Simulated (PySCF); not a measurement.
Here is a job for PySCF.
```python
from pyscf import gto, scf, mp

mol = gto.Mole()
mol.atom = '''
    C    -0.532056   -0.863457    0.143886
    C     0.604183   -1.180114   -0.354385
    C     1.059436    0.254638   -0.272725
    C     0.084610    1.121496    0.090471
    C    -1.197244    0.376598    0.363526
    H     1.177868   -2.036256   -0.638436
    H     2.100666    0.462610   -0.461339
    H     0.188987    2.180841    0.248238
    H    -2.003559    0.583503   -0.346066
    H    -1.577534    0.554329    1.372966
'''
mol.basis = '6-311++g**'
mol.charge = 1
mol.spin = 0
mol.verbose = 5
mol.build()

mf = scf.RHF(mol)
mf.kernel()

pt = mp.MP2(mf, frozen=5)
pt.kernel()
print('E(MP2) = %.10f' % pt.e_tot)
```

### Question
What does this run give for the SCF-reference Mulliken (on the basis functions themselves) charges in atom order, number of basis functions, MP2 correlation energy, SCF-reference HOMO energy, nuclear repulsion energy?

### Answer

```
Item                                                                                                                                                                    Result
--------------------------------------------------------------------------------  --------------------------------------------------------------------------------------------
SCF-reference Mulliken (on the basis functions themselves) charges in atom order  C1 0.74, C2 -0.11, C3 -0.22, C4 0.21, C5 -1.05, H6 0.32, H7 0.30, H8 0.30, H9 0.26, H10 0.26
number of basis functions                                                                                                                                                  145
MP2 correlation energy                                                                                                                                              -0.6639 Eh
SCF-reference HOMO energy                                                                                                                                            -15.31 eV
nuclear repulsion energy                                                                                                                                           150.6145 Eh
```

Mulliken charges are unreliable with diffuse functions such as those in this basis, so the large negative charge on C5 shouldn't be read as real charge build-up. The run sets a closed-shell singlet and doesn't test whether a triplet lies lower.

### Question
Roughly what does it cost on one core?

### Answer
roughly 13 core-seconds.
